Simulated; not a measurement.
Born–Oppenheimer molecular dynamics of C3H10FNSi (16 atoms, charge 0, multiplicity 1). It starts from a relaxed structure.

Level of theory: RKS B3LYP-D4/STO-3G.

```
ensemble                      : NVE (velocity Verlet)
time step                     : 0.5 fs
steps asked                   : 166
starting velocities drawn for : 100 K
masses                        : H 3.016 u
seed                          : 48289
```

Frames 2.5 fs apart, positions in Å.

Velocities at 5.0 fs (Å/ps):

```
C 1.20 -1.22 1.46
N -1.13 0.96 -0.24
C -1.39 0.30 0.95
C 0.45 0.24 -2.38
F -1.53 -0.22 -2.49
Si 0.46 -1.04 1.43
H -2.08 3.67 -3.70
H 5.79 7.48 10.70
H 0.10 2.24 -2.90
H -2.58 -1.91 4.73
H -1.42 1.66 -2.01
H -0.86 -0.25 4.48
H 4.74 -0.95 -5.54
H 2.03 0.59 -1.69
H 0.67 -4.20 -2.63
H 3.18 0.97 1.90
```

```xyz
16
Properties=species:S:1:pos:R:3 time_fs=5.0 energy_less_start_eV=0.093 T=49
C 0.877 0.713 1.773
N 1.083 0.363 0.309
C -0.101 -0.481 -0.186
C 0.365 -1.056 -1.619
F -0.363 -1.571 0.656
Si -1.634 0.650 -0.410
H 1.827 1.160 2.159
H 0.601 -0.129 2.486
H 0.114 1.492 1.831
H 1.888 -0.327 0.358
H -0.449 -1.655 -2.049
H 1.250 -1.690 -1.449
H 0.628 -0.249 -2.308
H -2.622 -0.067 -1.150
H -1.268 1.802 -1.173
H -2.162 1.047 0.887
16
Properties=species:S:1:pos:R:3 time_fs=7.5 energy_less_start_eV=0.102 T=44
C 0.881 0.711 1.779
N 1.080 0.364 0.310
C -0.103 -0.480 -0.188
C 0.366 -1.055 -1.622
F -0.367 -1.572 0.651
Si -1.632 0.647 -0.406
H 1.819 1.167 2.147
H 0.617 -0.106 2.503
H 0.111 1.499 1.825
H 1.883 -0.333 0.367
H -0.452 -1.652 -2.055
H 1.247 -1.691 -1.440
H 0.640 -0.249 -2.322
H -2.621 -0.068 -1.155
H -1.265 1.795 -1.181
H -2.154 1.049 0.888
16
Properties=species:S:1:pos:R:3 time_fs=10.0 energy_less_start_eV=0.106 T=42
C 0.886 0.711 1.787
N 1.078 0.363 0.314
C -0.104 -0.478 -0.196
C 0.365 -1.054 -1.621
F -0.371 -1.575 0.647
Si -1.631 0.646 -0.401
H 1.810 1.173 2.134
H 0.631 -0.081 2.507
H 0.104 1.504 1.824
H 1.880 -0.340 0.370
H -0.452 -1.651 -2.062
H 1.244 -1.695 -1.436
H 0.651 -0.249 -2.332
H -2.625 -0.073 -1.161
H -1.260 1.793 -1.190
H -2.146 1.050 0.885
16
Properties=species:S:1:pos:R:3 time_fs=12.5 energy_less_start_eV=0.101 T=45
C 0.887 0.719 1.793
N 1.077 0.359 0.320
C -0.104 -0.475 -0.208
C 0.364 -1.050 -1.617
F -0.374 -1.578 0.643
Si -1.631 0.644 -0.397
H 1.812 1.183 2.122
H 0.641 -0.066 2.506
H 0.101 1.501 1.828
H 1.878 -0.345 0.366
H -0.448 -1.650 -2.069
H 1.239 -1.700 -1.437
H 0.659 -0.253 -2.334
H -2.631 -0.081 -1.163
H -1.254 1.794 -1.196
H -2.140 1.050 0.881
16
Properties=species:S:1:pos:R:3 time_fs=15.0 energy_less_start_eV=0.075 T=59
C 0.886 0.732 1.795
N 1.077 0.353 0.329
C -0.102 -0.473 -0.222
C 0.363 -1.047 -1.613
F -0.378 -1.582 0.640
Si -1.631 0.643 -0.395
H 1.826 1.198 2.115
H 0.645 -0.068 2.507
H 0.099 1.494 1.836
H 1.876 -0.350 0.358
H -0.441 -1.648 -2.074
H 1.232 -1.706 -1.443
H 0.663 -0.260 -2.328
H -2.637 -0.087 -1.160
H -1.249 1.795 -1.199
H -2.137 1.052 0.880
16
Properties=species:S:1:pos:R:3 time_fs=17.5 energy_less_start_eV=0.078 T=57
C 0.885 0.748 1.793
N 1.078 0.344 0.339
C -0.099 -0.472 -0.233
C 0.363 -1.044 -1.609
F -0.381 -1.586 0.636
Si -1.631 0.643 -0.395
H 1.843 1.216 2.111
H 0.646 -0.080 2.507
H 0.093 1.490 1.849
H 1.875 -0.354 0.348
H -0.432 -1.644 -2.077
H 1.224 -1.712 -1.450
H 0.666 -0.266 -2.315
H -2.639 -0.090 -1.149
H -1.246 1.793 -1.196
H -2.138 1.054 0.884
16
Properties=species:S:1:pos:R:3 time_fs=20.0 energy_less_start_eV=0.093 T=49
C 0.888 0.761 1.791
N 1.078 0.335 0.347
C -0.096 -0.473 -0.237
C 0.364 -1.044 -1.606
F -0.384 -1.589 0.631
Si -1.633 0.644 -0.398
H 1.854 1.232 2.107
H 0.647 -0.089 2.500
H 0.079 1.495 1.862
H 1.878 -0.357 0.341
H -0.425 -1.640 -2.079
H 1.218 -1.718 -1.459
H 0.668 -0.266 -2.303
H -2.639 -0.091 -1.131
H -1.246 1.790 -1.188
H -2.141 1.057 0.890
16
Properties=species:S:1:pos:R:3 time_fs=22.5 energy_less_start_eV=0.088 T=52
C 0.894 0.770 1.790
N 1.077 0.325 0.352
C -0.094 -0.475 -0.233
C 0.366 -1.047 -1.605
F -0.386 -1.590 0.625
Si -1.634 0.645 -0.401
H 1.853 1.244 2.103
H 0.652 -0.087 2.484
H 0.061 1.505 1.875
H 1.885 -0.360 0.337
H -0.424 -1.637 -2.081
H 1.216 -1.725 -1.466
H 0.672 -0.256 -2.295
H -2.640 -0.091 -1.112
H -1.248 1.788 -1.178
H -2.143 1.059 0.895
16
Properties=species:S:1:pos:R:3 time_fs=25.0 energy_less_start_eV=0.082 T=55
C 0.899 0.775 1.791
N 1.076 0.317 0.355
C -0.092 -0.478 -0.222
C 0.370 -1.051 -1.605
F -0.388 -1.591 0.618
Si -1.635 0.647 -0.404
H 1.843 1.254 2.100
H 0.662 -0.075 2.462
H 0.051 1.512 1.885
H 1.893 -0.361 0.340
H -0.429 -1.633 -2.084
H 1.219 -1.733 -1.470
H 0.677 -0.241 -2.288
H -2.645 -0.094 -1.093
H -1.251 1.792 -1.170
H -2.145 1.059 0.897
16
Properties=species:S:1:pos:R:3 time_fs=27.5 energy_less_start_eV=0.083 T=54
C 0.900 0.779 1.790
N 1.075 0.310 0.354
C -0.091 -0.481 -0.207
C 0.374 -1.055 -1.608
F -0.391 -1.593 0.612
Si -1.637 0.649 -0.406
H 1.831 1.264 2.099
H 0.674 -0.062 2.445
H 0.056 1.510 1.888
H 1.901 -0.358 0.348
H -0.439 -1.629 -2.086
H 1.226 -1.742 -1.474
H 0.681 -0.227 -2.280
H -2.656 -0.099 -1.077
H -1.255 1.801 -1.165
H -2.144 1.057 0.892
16
Properties=species:S:1:pos:R:3 time_fs=30.0 energy_less_start_eV=0.085 T=53
C 0.897 0.783 1.786
N 1.076 0.306 0.352
C -0.090 -0.485 -0.192
C 0.380 -1.057 -1.611
F -0.394 -1.596 0.607
Si -1.637 0.651 -0.407
H 1.825 1.276 2.102
H 0.685 -0.058 2.443
H 0.072 1.502 1.885
H 1.906 -0.353 0.361
H -0.448 -1.621 -2.087
H 1.235 -1.749 -1.476
H 0.683 -0.218 -2.267
H -2.671 -0.106 -1.067
H -1.260 1.815 -1.165
H -2.142 1.054 0.883
16
Properties=species:S:1:pos:R:3 time_fs=32.5 energy_less_start_eV=0.101 T=44
C 0.895 0.785 1.778
N 1.078 0.305 0.350
C -0.090 -0.489 -0.181
C 0.384 -1.058 -1.614
F -0.397 -1.601 0.604
Si -1.638 0.653 -0.407
H 1.822 1.289 2.106
H 0.694 -0.064 2.455
H 0.085 1.495 1.877
H 1.910 -0.348 0.377
H -0.453 -1.610 -2.085
H 1.240 -1.751 -1.479
H 0.684 -0.215 -2.253
H -2.686 -0.113 -1.059
H -1.266 1.831 -1.166
H -2.140 1.052 0.875
```

Of the whole run (83 fs, mean temperature of the second half 45 K): The conserved energy stayed within 0.024 meV per atom of its start (net change 0.0091 meV per atom), so the integration is sound. The temperature averaged 0.45 of the 100 K drawn at the start: a run that starts near a minimum puts about half its kinetic energy into the potential. A run of 0.083 ps of so small a system gives no equilibrium averages. Limits of this set-up: minimal basis.

The run took 6.6 min on 1 thread of Arm Neoverse V2 (shared host), peak memory 0.1 GiB.
